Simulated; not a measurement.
`C[CH2][In]([F])[SH]` + H–F → `[F][In]([F])[SH]` + ethane at 600 K and 1 bar (ligand exchange at the In–C bond).

Program: an electronic-structure code. Geometries: PBE0-D4/def2-TZVP. ΔE: electronic, gas phase. CCSD(T)/CBS adds triple-zeta CCSD(T) − MP2 to the extrapolated MP2 energy (def2 sets, frozen cores). This one scheme is used for every species. Elements past krypton have def2 core potentials. For In outer-core shells are correlated without core-valence functions, which leaves a few kJ/mol of doubt a bond. One conformer a species, not always the lowest.

```json
{"species": "`C[CH2][In]([F])[SH]`", "CCSD(T)/CBS energy (Eh)": "-767.16812", "H − E (kJ/mol)": "267.6", "S (J/(mol·K))": "502.7"}
{"species": "H–F", "CCSD(T)/CBS energy (Eh)": "-100.39570", "H − E (kJ/mol)": "42.3", "S (J/(mol·K))": "194.0"}
{"species": "`[F][In]([F])[SH]`", "CCSD(T)/CBS energy (Eh)": "-787.86618", "H − E (kJ/mol)": "79.5", "S (J/(mol·K))": "408.4"}
{"species": "`CC`", "CCSD(T)/CBS energy (Eh)": "-79.71954", "H − E (kJ/mol)": "228.8", "S (J/(mol·K))": "274.9"}
```

H − E and S are ideal-gas, rigid-rotor, harmonic terms from PBE0-D4/def2-TZVP, for one conformer and one mirror image of each species. 1 Eh = 2625.50 kJ/mol, R = 8.31446 J/(mol·K).

Task: By hand: ΔE, ΔH, ΔS and ΔG.

Result: ΔE = (-787.86618) + (-79.71954) − (-767.16812) − (-100.39570) = -0.02190 Eh = -57.5 kJ/mol. Δ(H − E) = 79.5 + 228.8 − 267.6 − 42.3 = -1.6, so ΔH = -59.1 kJ/mol. ΔS = 408.4 + 274.9 − 502.7 − 194.0 = -13.4 J/(mol·K). ΔG = -59.1 − 600 × (-13.4)/1000 = -51.1 kJ/mol.

Task: By hand: the equilibrium constant, and the temperature at which ΔG would vanish if ΔH and ΔS stayed fixed.

Result: log₁₀ K = −ΔG/(RT ln 10) = 4.4. ΔG = 0 at ΔH/ΔS = 4410 K, far beyond where these terms or the molecules hold.

The number of gas molecules stays the same, so ΔS is small and ΔH decides. A doubt of 5 kJ/mol in ΔE shifts log₁₀ K by 0.4 here. Other conformers and mirror images would add mixing entropy, several J/(mol·K) or more a flexible species. Modes under 60 cm⁻¹, often nearly free rotors, make the harmonic entropy too high. These are equilibria of isolated gas molecules and say nothing of rates. Largest T1 diagnostic: 0.016 (customary marks: 0.02 for closed shells, 0.045 for open ones).

Wall-clock times of runs on species here (2 to 11 atoms): PBE0-D4/def2-TZVP relaxation (4 runs), 0.76 s to 4.1 min each; PBE0-D4/def2-TZVP vibrational analysis (4 runs), 1.2 s to 6.2 min each. They ran on 2 to 4 threads of Arm Neoverse V2 (where recorded). Some hosts were shared, so the times are rough. The program was a development build.
